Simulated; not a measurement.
Reaction (substitution at a C–C bond): `CC(C)(C)[O][Zn][F]` + `N=C(O)O` → `COC(=N)O` + `CC(C)[O][Zn][F]`

Calculated with an electronic-structure code (gas phase, PBE0-D4/def2-TZVP geometries, no zero-point term in ΔE). CCSD(T)/CBS adds triple-zeta CCSD(T) − MP2 to the extrapolated MP2 energy (def2 sets, frozen cores). DFT in def2-TZVPP. Scalar relativity is left out up to krypton. Each species was taken in one conformer, which may not be the lowest.

| level | ΔE (kJ/mol) | difference from CCSD(T)/CBS |
| --- | --- | --- |
| r2SCAN-D4 | 52.8 | -4.5 |
| PBE0-D4 | 52.5 | -4.8 |
| PBE0 | 49.5 | -7.8 |
| SCS-MP2/def2-TZVPP | 55.4 | -1.9 |
| CCSD/def2-TZVPP | 54.5 | -2.8 |
| CCSD(T)/def2-TZVPP | 55.7 | -1.6 |
| HF/def2-QZVPP | 40.9 | -16.4 |
| HF/CBS(def2) | 40.8 | -16.5 |
| MP2/CBS(def2) | 63.2 | 5.9 |
| CCSD/CBS(def2) | 56.1 | -1.2 |
| CCSD(T)/CBS | 57.3 | 0 |

Largest T1 diagnostic among the species: 0.016.

From PBE to PBE0 (25 % exact exchange), in def2-TZVPP and without D4, ΔE moves by +3.0 kJ/mol. In def2-TZVPP, CCSD(T) changes the Hartree–Fock value by +14.4 kJ/mol (the triples alone add +1.2 kJ/mol) and MP2 by +20.2 kJ/mol. The D4 term adds +5.3 kJ/mol with B3LYP and +3.0 kJ/mol with PBE0; it sums over pairs of atoms, weighted by their polarisabilities, and B3LYP, whose exchange is more repulsive, gets the larger term.

B3LYP here is the variant with VWN-RPA as its local correlation; programs differ in this.

Wall times of runs on species here (7 to 16 atoms): PBE0-D4/def2-TZVPP single point (4 runs), 1.5 to 11 s each on 2 to 4 threads, plus one NVIDIA H100 GPU for 2 of the runs; PBE0-D4/def2-TZVP vibrational analysis (3 runs), 47 s to 4.9 min each on 2 to 4 threads, plus one NVIDIA H100 GPU for one of the runs. They ran on AMD EPYC 7R13 or Arm Neoverse V2 (where recorded). Some hosts and some GPUs were shared, so the times are rough. The program was a development build.
